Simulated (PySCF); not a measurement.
B(F)2(Cl)(HOMe) (CH4BClF2O), SMILES CO.FB(F)Cl (of its parts, which are bonded in the computed structure), neutral, multiplicity 1. Atoms are numbered in the order given.

```xyz
10

B      0.3401     0.0781     0.4825
F     -0.0881     1.2977     0.8946
F      1.6112    -0.2321     0.8260
Cl    -0.8950    -1.2542     0.6317
C     -0.5496     0.8931    -1.9229
O      0.5233     0.2743    -1.1854
H     -0.7023     1.9280    -1.5871
H     -1.4399     0.2927    -1.7042
H     -0.3156     0.8475    -2.9946
H      1.3747     0.7188    -1.3311
```
Charge 0, spin multiplicity 1.

Coordinates come from a B3LYP-D3(BJ)/def2-SVP optimisation.

Vertical ionisation energy (IE) and electron affinity (EA) in eV. Rows of orbital energies are one-electron estimates. Where ΔSCF, EOM or ADC give a negative EA the extra electron is unbound and the value depends on the basis.

| level | IE | EA |
|---|---|---|
| −ε(HOMO), −ε(LUMO), ωB97X/def2-TZVP (PySCF) | 11.06 | -2.13 |
| −ε(HOMO), −ε(LUMO), PBE/def2-TZVP (PySCF) | 7.06 | 1.01 |
